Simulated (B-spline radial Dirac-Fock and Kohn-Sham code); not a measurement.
# Form factor and incoherent scattering function of Md⁴⁵⁺

System: Md⁴⁵⁺ in the configuration [Kr] 4d10 4f10.

These are calculated numbers from a radial B-spline solver; the model is configuration-average Dirac-Fock orbitals. f₀ is the Fourier transform of the spherical electron density, S the Waller-Hartree incoherent function, and s = sin θ/λ.

```csv
s (Å⁻¹),f₀,S
0,56.000,0.000
0.05,55.946,0.039
0.1,55.783,0.155
0.15,55.514,0.346
0.2,55.141,0.611
0.25,54.666,0.947
0.3,54.094,1.349
0.35,53.429,1.814
0.4,52.676,2.336
0.45,51.842,2.910
0.5,50.933,3.531
0.6,48.918,4.890
0.7,46.688,6.366
0.8,44.306,7.913
0.9,41.833,9.494
1,39.326,11.074
1.1,36.838,12.630
1.2,34.415,14.142
1.4,29.908,17.000
1.6,26.008,19.620
1.8,22.794,22.025
2,20.243,24.253
2.5,16.120,29.209
3,13.786,33.366
3.5,12.016,36.717
4,10.388,39.360
5,7.653,43.198
6,5.963,45.910
```

f₀ starts at the number of electrons, 56, and has fallen to half at s ≈ 1.50 Å⁻¹. The sum of ⟨r²⟩ over the electrons is 2.947 bohr².
